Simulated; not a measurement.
A set of 12 reactions (hydrogenolysis), with CCSD(T)/CBS values in kJ/mol:

```
                                                   reaction     ΔE
                `NC1=C[SiH]1Cl` + H₂ → `NC1=C[SiH2]1` + HCl   88.7
              `C[Si](Cl)(Cl)Cl` + H₂ → `C[SiH](Cl)Cl` + HCl   80.2
                        `C[B](F)[GeH3]` + H₂ → `CBF` + GeH₄  -32.2
               `BO[Si](F)(F)Br` + H₂ → `F[SiH](F)Br` + `BO`   82.6
          `C[SiH2][GeH2][PH2]` + H₂ → `C[SiH2][GeH3]` + PH₃    8.3
                    `CC(C)CCC(C)C` + H₂ → `CCCCC(C)C` + CH₄  -62.4
                        `CB[SiH2]C` + H₂ → `C[SiH3]` + `BC`  -40.3
                `C#CC#[C][AlH2]` + H₂ → `C#CC#C` + `[AlH3]`   55.0
                  `C[SiH2]C(F)BF` + H₂ → `C[SiH2]CF` + `BF`   -6.2
               `C[CH](O)[GaH2]` + H₂ → `O[CH2][GaH2]` + CH₄  -51.5
`[AlH2][C@H]1C[Si@@H]1S` + H₂ → `[AlH2][CH]1C[SiH2]1` + H₂S   37.9
             `C[Si](Cl)(Cl)Cl` + H₂ → `Cl[SiH](Cl)Cl` + CH₄   -8.1
```

Gas-phase electronic energies from the program, PBE0-D4/def2-TZVP geometries. CCSD(T)/CBS adds triple-zeta CCSD(T) − MP2 to the extrapolated MP2 energy (def2 sets, frozen cores). This one scheme is used for every species. Functionals use def2-TZVPP. B3LYP here is the variant with VWN-RPA as its local correlation; programs differ in this. For Br, Ga, Ge outer-core shells are correlated without core-valence functions, which leaves a few kJ/mol of doubt a bond. Scalar relativity is left out up to krypton. One conformer a species, not always the lowest. Close contacts that the SMILES don't draw, and that count in the energies: Ga···O 2.32 Å in `C[CH](O)[GaH2]`.

(1) Give the mean, mean absolute and largest difference (level minus CCSD(T)/CBS, kJ/mol) for: PBE0-D4, ωB97X-V, ωB97M-V, B2PLYP, r2SCAN, PBE0, B3LYP, HF/def2-TZVPP, MP2/def2-TZVPP, SCS-MP2/def2-TZVPP, CCSD(T)/def2-TZVPP, HF/def2-QZVPP, MP2/def2-QZVPP, CCSD/CBS(def2). (An estimate is asked.)

The largest T1 diagnostic in the set is 0.014, for `BO` (customary mark 0.02).

CCSD(T)/CBS is a level of theory with its own doubt, and the functionals carry their triple-zeta basis error, so these figures describe this set and don't rank the functionals.

## Answers

(1) Computed: 
```
             level   mean  mean absolute  largest
           PBE0-D4   -0.4            2.9     -9.2
           ωB97X-V   -3.4            3.5     -6.8
           ωB97M-V   -1.7            3.0     -4.6
            B2PLYP   -6.8            6.8    -11.2
            r2SCAN    2.1            3.4      7.7
              PBE0   -6.1            6.1    -16.0
             B3LYP  -12.2           12.2    -19.5
     HF/def2-TZVPP  -24.7           24.7    -39.7
    MP2/def2-TZVPP    3.1            3.9      7.6
SCS-MP2/def2-TZVPP   -3.6            3.8     -9.4
CCSD(T)/def2-TZVPP   -2.9            2.9     -5.5
     HF/def2-QZVPP  -25.0           25.0    -40.2
    MP2/def2-QZVPP    4.7            5.1      9.3
    CCSD/CBS(def2)   -4.9            4.9     -7.5
```

Wall-clock times of runs on species here (2 to 26 atoms): PBE0-D4/def2-TZVPP single point (33 runs), 0.05 to 17 s each on 2 to 6 threads, plus one NVIDIA H100 GPU for 3 of the runs; wB97M-V/def2-TZVPP single point (33 runs), 0.15 to 51 s each on 2 to 6 threads, plus one NVIDIA H100 GPU for 3 of the runs; PBE0-D4/def2-TZVP relaxation (33 runs), 0.15 s to 4.7 min each on 2 to 6 threads, plus one NVIDIA H100 GPU for 4 of the runs; PBE0-D4/def2-TZVP vibrational analysis (27 runs), 0.15 s to 3.9 min each on 2 to 4 threads, plus one NVIDIA H100 GPU for one of the runs. They ran on various AMD EPYC, Arm Neoverse and Intel Xeon processors (where recorded). Some hosts and some GPUs were shared with other jobs. The program was a development build.
